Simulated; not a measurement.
Two members of one family (Series GaMe2X), computed with an electronic-structure code in the gas phase; def2 core potentials for I, no spin–orbit coupling. The two geometries come from different levels. Binding counts from free atoms in the multiplicity of their measured ground term, without zero-point energy. A dash marks a value that wasn't run or was left out as unsound. The structures are stationary points that may keep the symmetry of their start.

First: GaMe2I (singlet, charge 0, r2SCAN-D4/def2-SVP geometry).

Cartesian coordinates in Å:
```
Ga 0.379 0.057 0.368
C -1.039 -1.218 0.806
H -1.011 -2.062 0.096
H -2.026 -0.737 0.707
H -0.930 -1.610 1.827
C 0.593 1.148 -1.242
H -0.215 1.896 -1.288
H 0.512 0.520 -2.144
H 1.559 1.672 -1.251
I 2.178 0.334 2.121
```

```json
{"level": "PBE-D4/def2-SVP", "HOMO (eV)": "-5.86", "LUMO (eV)": "-1.82", "gap (eV)": "4.04", "vertical IE (eV)": "–", "vertical triplet (eV)": "–", "binding per atom (eV)": "3.54"}
{"level": "PBE-D4/def2-TZVP", "HOMO (eV)": "-6.00", "LUMO (eV)": "-1.91", "gap (eV)": "4.09", "vertical IE (eV)": "8.81", "vertical triplet (eV)": "4.28", "binding per atom (eV)": "3.53"}
{"level": "r2SCAN-D4/def2-TZVP", "HOMO (eV)": "-6.28", "LUMO (eV)": "-1.68", "gap (eV)": "4.60", "vertical IE (eV)": "8.95", "vertical triplet (eV)": "4.38", "binding per atom (eV)": "3.51"}
{"level": "PBE0-D4/def2-SVP", "HOMO (eV)": "-7.03", "LUMO (eV)": "-1.09", "gap (eV)": "5.94", "vertical IE (eV)": "–", "vertical triplet (eV)": "–", "binding per atom (eV)": "3.52"}
{"level": "LC-ωPBE/def2-TZVP", "HOMO (eV)": "-9.69", "LUMO (eV)": "0.91", "gap (eV)": "10.60", "vertical IE (eV)": "–", "vertical triplet (eV)": "–", "binding per atom (eV)": "3.48"}
```

Second: GaMe2F (singlet, charge 0, B3LYP-D4/def2-SVP geometry).

```xyz
10

Ga   -0.4579   -0.2354   -0.1433
C     0.9653   -1.5173    0.3096
H     1.2170   -1.4447    1.3806
H     1.8826   -1.3087   -0.2630
H     0.6309   -2.5428    0.0941
C    -0.5542    1.7292   -0.1795
H     0.0860    2.1247   -0.9849
H    -0.2012    2.1628    0.7696
H    -1.5888    2.0520   -0.3624
F    -1.9798   -1.0198   -0.6209
```

Question: What does the change do? Estimate second minus first.

Answer: 
| level | Δ HOMO (eV) | Δ LUMO (eV) | Δ gap (eV) | Δ vertical IE (eV) | Δ vertical triplet (eV) | Δ binding per atom (eV) |
| --- | --- | --- | --- | --- | --- | --- |
| PBE-D4/def2-SVP | -0.68 | 0.53 | 1.21 | – | – | 0.23 |
| PBE-D4/def2-TZVP | -0.70 | 0.49 | 1.19 | 0.97 | 0.86 | 0.23 |
| r2SCAN-D4/def2-TZVP | -0.70 | 0.54 | 1.24 | 0.93 | 0.84 | 0.22 |
| PBE0-D4/def2-SVP | -0.90 | 0.58 | 1.48 | – | – | 0.21 |
| LC-ωPBE/def2-TZVP | -1.01 | 0.60 | 1.61 | – | – | 0.24 |

Timing: 22 timed runs behind this (inputs of 10 atoms) took 0.85 to 11 s of wall time each (median 2.9 s), on 4 threads of Arm Neoverse V1. Of these: PBE-D4/def2-SVP single point (2 runs), 0.85 to 1.1 s each; PBE0-D4/def2-SVP single point (2 runs), 1.2 to 2 s each; PBE-D4/def2-TZVP single point (6 runs), 1.4 to 4.6 s each; PBE0-D4/def2-TZVP single point (2 runs), 3.1 to 3.5 s each; r2SCAN-D4/def2-SVP relaxation, 8 s; B3LYP-D4/def2-SVP relaxation, 9.5 s. Launch command: `dft run in.yaml --threads 4 --pin off --events-out ev --progress --plain --max-ram 3916MiB`. The times give a sense of scale, and aren't a controlled comparison. The hosts were shared, so the times are rough. The program was a development build.
